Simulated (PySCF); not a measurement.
Estimate the missing entries of this data sheet.

Compound: C6H7NO2.
SMILES: `NC(=O)[C@@]12C[C@@H]1[C@@H]2C=O`

Conformer (atom-mapped SMILES and torsion angles): `[NH2:1][C:2](=[O:3])[C@@:4]12[CH2:5][C@@H:6]1[C@@H:7]2[CH:8]=[O:9]`: N1–C2–C4–C5 173°, C6–C7–C8–O9 155°, H–N1–C2–O3 4°, H–N1–C2–O3 172°.

```json
{"property": "point group of the GFN2-xTB geometry", "level": "GFN2-xTB", "value": "C1"}
{"property": "rotational constants A, B, C of the GFN2-xTB geometry", "level": "GFN2-xTB", "value": "3.005, 1.147, 0.912 GHz"}
{"property": "dipole moment", "level": "PBE0/def2-SVPD", "value": "1.15 D"}
{"property": "HOMO energy", "level": "PBE0/def2-SVPD", "value": "?"}
{"property": "LUMO energy", "level": "PBE0/def2-SVPD", "value": "?"}
{"property": "lowest singlet excitation", "level": "TDDFT PBE0/def2-SVPD", "value": "4.09 eV (303 nm, f = 0.000)"}
{"property": "strongest line among the 6 lowest singlet transitions", "level": "TDDFT PBE0/def2-SVPD", "value": "S5 at 6.15 eV (202 nm, f = 0.105)"}
{"property": "lowest triplet excitation (Tamm–Dancoff)", "level": "TDA PBE0/def2-SVPD", "value": "?"}
{"property": "static isotropic polarisability", "level": "PBE0/def2-SVPD", "value": "80.9 au"}
{"property": "electronic spatial extent ⟨r²⟩ about the centre of nuclear charge", "level": "PBE0/def2-SVPD", "value": "?"}
{"property": "13C chemical shifts (computed TMS as zero) by class", "level": "GIAO PBE0/pcSseg-1", "value": "203.0 (1 C), 168.9 (1 C), 57.3 (1 C), 32.9 (1 C), 26.1 (1 C), 22.0 (1 C) ppm"}
{"property": "1H chemical shifts (computed TMS as zero) by class", "level": "GIAO PBE0/pcSseg-1", "value": "?"}
{"property": "isotropic shieldings of nuclei other than C and H, by class", "level": "GIAO PBE0/pcSseg-1", "value": "151 (1 N), -368 (1 O), -69 (1 O) ppm"}
```

Gas-phase values; electronic properties from PySCF, density fitting. Geometry: GFN2-xTB, one conformer, isolated molecule.

**Question.** What is the lowest triplet excitation (Tamm–Dancoff)?

**Answer.** 3.47 eV.

**Question.** What is the LUMO energy?

**Answer.** -1.16 eV.

**Question.** What is the electronic spatial extent ⟨r²⟩ about the centre of nuclear charge?

**Answer.** 1243 bohr².

**Question.** What is the HOMO energy?

**Answer.** -7.33 eV.

**Question.** The 1H chemical shifts (computed TMS as zero) by class?

**Answer.** 9.71 (1 H), 5.28 (1 H), 4.70 (1 H), 2.92 (1 H), 2.59 (1 H), 2.52 (1 H), 2.16 (1 H) ppm.

The dipole matches unit charges of opposite sign 0.24 Å apart (1 e·Å = 4.8032 D). The rotational constants make it an asymmetric top with κ = (2B − A − C)/(A − C) = -0.78, nearer the prolate limit (−1). The principal polarisabilities are 61.3, 84.9 and 96.5 au; their mean is the isotropic value.

For the NMR shielding job (PBE0/pcSseg-1), time: 34 s wall (grids of density and orbitals included); peak memory 0.84 GiB. Hardware: an Arm Neoverse V1 with one thread (shared host).
